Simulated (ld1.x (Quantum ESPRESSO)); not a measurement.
# americium RRKJ: all-electron and pseudo phase curves

```
Element                 : Am (Z = 95)
Generator               : ld1.x (Quantum ESPRESSO) 7.5
Type                    : norm-conserving RRKJ (Kleinman–Bylander form)
Functional              : LDA (PZ)
Relativity              : scalar-relativistic
Frozen core             : [Xe] 4f14 5d10
Valence charge          : 17
Reference configuration : 5f7 6s2 6p6 6d0 7s2 7p0
Partial waves           : 6s (bound): rc 2.15 bohr; 6p (bound): rc 2.95 bohr; 5f (bound): rc 1.55 bohr; 6d (bound, empty): rc 3.90 bohr
Local potential         : the d channel
Core correction         : Bessel-smoothed model core inside 0.80 bohr
```

Occupied shells without a wave of their own: 7s. They enter only through the test configuration that unscreens the potential, and ld1.x also counts them in the model core charge.

The phase is arctan(r·u′/u) with u = r·R(r), unwrapped; energies in Ry, scanned from -6 to 5 Ry. A pole is an energy at which the radial function vanishes at the test radius. The pseudo phase is shifted by a multiple of π to meet the all-electron one at the reference energy, and phase errors are pseudo minus all-electron; the curves can meet again beyond the range given. Levels narrower than the energy grid can be missing from the lists of poles.

For each channel, where are the poles, and over which energies does the pseudopotential scatter like the atom?

```json
{"channel": "s", "radius (bohr)": "4.27", "reference energy (Ry)": "-3.75", "poles, all-electron": "0.27, 3.58", "poles, pseudo": "0.06, 2.50", "unbroken range about the reference energy with phases within 0.05 rad": "below -0.7", "phase error 1 Ry above the reference energy (rad)": "+0.000"}
{"channel": "p", "radius (bohr)": "4.27", "reference energy (Ry)": "-1.69", "poles, all-electron": "-1.68, 1.13, 4.80", "poles, pseudo": "-1.68, 1.02, 4.28", "unbroken range about the reference energy with phases within 0.05 rad": "below -0.1", "phase error 1 Ry above the reference energy (rad)": "-0.001"}
{"channel": "d", "radius (bohr)": "4.27", "reference energy (Ry)": "-0.10", "poles, all-electron": "0.16, 2.59", "poles, pseudo": "0.16, 2.58", "unbroken range about the reference energy with phases within 0.05 rad": "below 1.0", "phase error 1 Ry above the reference energy (rad)": "+0.028"}
{"channel": "f", "radius (bohr)": "4.27", "reference energy (Ry)": "-0.20", "poles, all-electron": "-0.18, 1.80, 4.82", "poles, pseudo": "-0.18, 1.85", "unbroken range about the reference energy with phases within 0.05 rad": "below 0.7", "phase error 1 Ry above the reference energy (rad)": "+0.076"}
```

The potential misses its own reference levels by up to 0.8 eV. ld1.x takes every shell without a wave as core, so the model core holds the 7s electrons as well and exchange and correlation see them twice. This cancels in the reference configuration, but the file is broken for other ones, and its errors say nothing about a proper core correction.

Phases in the f channel:

```tsv
E (Ry)	all-electron	pseudo
-6.00	1.478	1.478
-5.74	1.476	1.476
-5.48	1.474	1.474
-5.22	1.471	1.471
-4.96	1.469	1.469
-4.70	1.466	1.466
-4.44	1.463	1.463
-4.18	1.460	1.460
-3.92	1.457	1.457
-3.66	1.453	1.453
-3.40	1.449	1.449
-3.14	1.445	1.445
-2.88	1.440	1.440
-2.62	1.434	1.434
-2.36	1.428	1.428
-2.10	1.420	1.421
-1.84	1.412	1.412
-1.58	1.401	1.401
-1.32	1.389	1.389
-1.06	1.372	1.373
-0.80	1.350	1.351
-0.54	1.317	1.318
-0.28	1.217	1.218
-0.02	-1.864	-1.862
0.24	-1.985	-1.981
0.50	-2.235	-2.219
0.76	-3.099	-3.029
1.02	-4.185	-4.147
1.28	-4.506	-4.488
1.54	-4.635	-4.622
1.80	-4.712	-4.699
2.06	-4.773	-4.758
2.32	-4.838	-4.814
2.58	-4.931	-4.884
2.84	-5.135	-5.002
3.10	-6.040	-5.316
3.36	-7.343	-6.604
3.62	-7.619	-7.430
3.88	-7.720	-7.631
4.14	-7.774	-7.717
4.40	-7.811	-7.766
4.66	-7.839	-7.799
4.92	-7.864	-7.825
```

Time and hardware: the calculation behind this took 5.4 s on one thread (processor not recorded).
